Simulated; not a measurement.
`CC[SiH](C)F` and `C[SiH](F)CS` differ in one atom or group.

PBE0-D4/def2-TZVP geometries, multiplicity 1. Each molecule was computed in one conformer, which needn't be the lowest.

```json
{"property": "LUMO energy (PBE0/def2-TZVPP) / eV", "`CC[SiH](C)F`": "0.94"}
{"property": "HOMO–LUMO gap (B3LYP/def2-TZVPP) / eV", "`CC[SiH](C)F`": "8.76"}
{"property": "HOMO energy (B3LYP/def2-TZVPP) / eV", "`CC[SiH](C)F`": "-8.14"}
{"property": "size of the dipole moment (B3LYP/def2-TZVPP) / D", "`CC[SiH](C)F`": "1.80"}
{"property": "HOMO–LUMO gap (PBE0/def2-TZVPP) / eV", "`CC[SiH](C)F`": "9.27"}
{"property": "LUMO energy (ωB97M-V/def2-TZVPP) / eV", "`CC[SiH](C)F`": "2.39"}
```

What does the change do to each property? (Estimate.)

The calculation gave: 
```
                                        property  `C[SiH](F)CS`  shift
              LUMO energy (PBE0/def2-TZVPP) / eV           0.43  -0.51
           HOMO–LUMO gap (B3LYP/def2-TZVPP) / eV           6.79  -1.97
             HOMO energy (B3LYP/def2-TZVPP) / eV          -6.61   1.53
size of the dipole moment (B3LYP/def2-TZVPP) / D           1.65  -0.15
            HOMO–LUMO gap (PBE0/def2-TZVPP) / eV           7.27  -2.00
           LUMO energy (ωB97M-V/def2-TZVPP) / eV           2.22  -0.17
```

With PBE0 the HOMO rises by 1.48 eV and the LUMO falls by 0.51 eV, so the gap narrows by about 1.99 eV. PBE moves the HOMO by 1.38 eV and ωB97M-V by 1.51 eV. Dipoles are sizes alone; their direction can turn.

B3LYP here is the variant with VWN-RPA as its local correlation; programs differ in this.

Positive LUMOs are unbound, so they and the gaps depend on the basis.

Wall-clock times of runs on species here (12 to 14 atoms): PBE0-D4/def2-TZVPP single point (2 runs), 1.3 to 4 s each; B97M-V/def2-TZVPP single point, 3 s; wB97M-V/def2-TZVPP single point (2 runs), 4.3 to 15 s each; PBE0-D4/def2-TZVP relaxation (2 runs), 8 to 38 s each; PBE0-D4/def2-TZVP vibrational analysis, 81 s. They ran on 4 threads of AMD EPYC 9R45 or Arm Neoverse V1. The hosts were shared with other jobs. The program was a development build.
